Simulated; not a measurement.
Isolated molecules relaxed with PBE0-D4/def2-TZVP; ΔE leaves out vibrations. CCSD(T)/CBS is the MP2 limit (def2-TZVPP, def2-QZVPP) plus CCSD(T) − MP2 in def2-TZVPP, frozen cores. Each species was taken in one conformer, which may not be the lowest.

Reaction (formal exchange of groups at the Si–C bond): `[SiH3]COCS` + `NC(N)(F)S` → `NC(N)([SiH3])S` + `FCOCS`

`[SiH3]COCS`:

Z-matrix (Å, degrees):
```
Si
C 1 1.886
H 1 1.485 2 110.5
H 1 1.488 2 108.0 3 -119.4
H 1 1.485 2 110.3 3 121.2
O 2 1.415 1 108.8 3 -59.9
H 2 1.101 1 110.1 3 61.3
H 2 1.099 1 109.9 3 178.9
C 6 1.390 2 114.2 1 -179.1
S 9 1.820 6 115.4 2 68.7
H 9 1.098 6 111.6 2 -50.3
H 9 1.089 6 107.0 2 -169.6
H 10 1.342 9 96.0 6 69.0
```

`NC(N)(F)S`:

Z-matrix (Å, degrees):
```
C
N 1 1.407
F 1 1.428 2 110.5
N 1 1.407 2 111.2 3 123.0
S 1 1.824 2 111.6 3 -111.7
H 2 1.013 1 111.7 3 -67.9
H 2 1.010 1 110.7 3 54.7
H 4 1.013 1 111.7 2 -55.1
H 4 1.010 1 110.7 2 -177.7
H 5 1.342 1 94.1 2 -62.5
```

`NC(N)([SiH3])S`:

Cartesian coordinates in Å:
```
N 1.648 0.135 -0.003
C 0.232 0.105 -0.224
N -0.044 -0.585 -1.443
Si -0.609 -0.762 1.246
S -0.384 1.910 -0.217
H 1.883 0.639 0.842
H 2.138 0.574 -0.777
H -1.038 -0.661 -1.611
H 0.362 -0.103 -2.238
H -0.187 -0.077 2.493
H -0.232 -2.197 1.302
H -2.082 -0.643 1.073
H -1.686 1.665 -0.443
```

`FCOCS`:

Cartesian coordinates in Å:
```
F 2.111 -0.293 0.199
C 0.996 -1.102 0.087
O -0.128 -0.463 0.531
C -0.560 0.584 -0.317
S -2.187 1.159 0.151
H 1.149 -1.974 0.725
H 0.921 -1.381 -0.973
H -0.654 0.222 -1.348
H 0.153 1.410 -0.299
H -1.799 1.838 1.242
```

| species | MP2/def2-QZVPP energy (Eh) |
| --- | --- |
| `[SiH3]COCS` | -842.76111 |
| `NC(N)(F)S` | -647.89231 |
| `NC(N)([SiH3])S` | -838.95533 |
| `FCOCS` | -651.68710 |

Work out ΔE.

ΔE = (-838.95533) + (-651.68710) − (-842.76111) − (-647.89231) = 0.01099 Eh = +28.9 kJ/mol. CCSD(T)/CBS gives +30.4 kJ/mol.

Largest T1 diagnostic among the species: 0.012.

The D4 term adds −4.6 kJ/mol with B3LYP and −2.4 kJ/mol with PBE0; it sums over pairs of atoms, weighted by their polarisabilities, and B3LYP, whose exchange is more repulsive, gets the larger term. In def2-TZVPP, CCSD(T) changes the Hartree–Fock value by −5.2 kJ/mol (the triples alone add −1.3 kJ/mol) and MP2 changes it by −6.6 kJ/mol.

B3LYP here is the variant with VWN-RPA as its local correlation; programs differ in this.

Wall times of runs on species here (10 to 13 atoms): PBE0-D4/def2-TZVPP single point (4 runs), 1.9 to 4.3 s each; MP2/def2-QZVPP single point (4 runs), 13 to 44 s each; PBE0-D4/def2-TZVP relaxation (4 runs), 13 to 43 s each; PBE0-D4/def2-TZVP vibrational analysis (3 runs), 78 s to 3.3 min each; CCSD(T)/def2-TZVPP single point (4 runs), 43 s to 5.2 min each. They ran on 4 threads of various Arm Neoverse and Intel Xeon processors. The hosts were shared, and the program was a development build.
